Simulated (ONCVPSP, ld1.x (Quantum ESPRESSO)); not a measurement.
# Hardness and transferability of assorted potentials

Generated with ld1.x 7.5 (TM, RRKJ, ultrasoft, PAW), atompaw 4.2 or ONCVPSP 4.0.1. The cutoff is in Ry: for ld1.x and atompaw files where the sum of valence levels is converged to 10 mRy in a Bessel basis, for ONCV files where the hardest occupied wave has 1 mHa per electron of residual kinetic energy. The error is the largest all-electron minus pseudo excitation energy over each file’s own four to seven test configurations (ionisations up to +4, promotions, holes and added fractions of an electron), all of which were solved. The labels leave out finer settings (local radius, basis sizes, second energies), which also bear on the numbers. Spin-polarised tests are not counted. The rows are a selection from randomly drawn settings: files with unsolved tests, undetermined cutoffs or missed reference levels are left out.

A true bound ghost makes a file unfit for plane-wave use even where its test errors are small: the radial tests pick states by their node count and pass the ghost by.

```csv
element,potential,cutoff (Ry),largest error (meV),bound ghosts
C,"ONCV, PBEsol, scalar-relativistic, rc 1.20/1.95 (sp), local smoothed, core correction yes, reference 2s2 2p1, qcut 4.2/8.7, projectors 2/1",129,+224,none
Re,"ONCV, PBE, scalar-relativistic, rc 1.20/1.75/2.60 (spd), local smoothed, core correction no, reference 5s2 5p6 5d4, qcut 6/9.3/6.7, projectors 2/2/2",219,+33,none
Pt,"ultrasoft, PBE, scalar-relativistic, rc 1.50/1.65/1.25 (spd), local smoothed, core correction no, reference 5s2 5p6 5d9 6s1 6p0",70,+27,none
At,"TM, PBEsol, scalar-relativistic, rc 1.60/2.35/2.10 (spd), local s, core correction no, reference 6s1 6p6",30,-136,d
```

Fill in the row for Ti: ONCV, PBE, scalar-relativistic, rc 1.80/1.60/1.30 (spd), local smoothed, core correction yes, reference 3s2 3p6 3d2 4s1.5, qcut 7.1/10.7/6.8, projectors 2/1/2.

cutoff 261 Ry, largest error -16 meV, bound ghosts: none.

Fill in the row for Lu: ONCV, PBE, non-relativistic, rc 2.00/1.90/2.20/0.70 (spdf), local smoothed, core correction yes, reference 4f13.5 5s2 5p6 5d1.5 6s2, qcut 5.4/7.2/4.6/21.8, projectors 2/1/1/1.

cutoff 443 Ry, largest error +75 meV, bound ghosts: s, p.

Cost: 6 timed runs behind this took 2 to 7.3 s of wall time each (median 3.6 s), on one thread (processor not recorded).
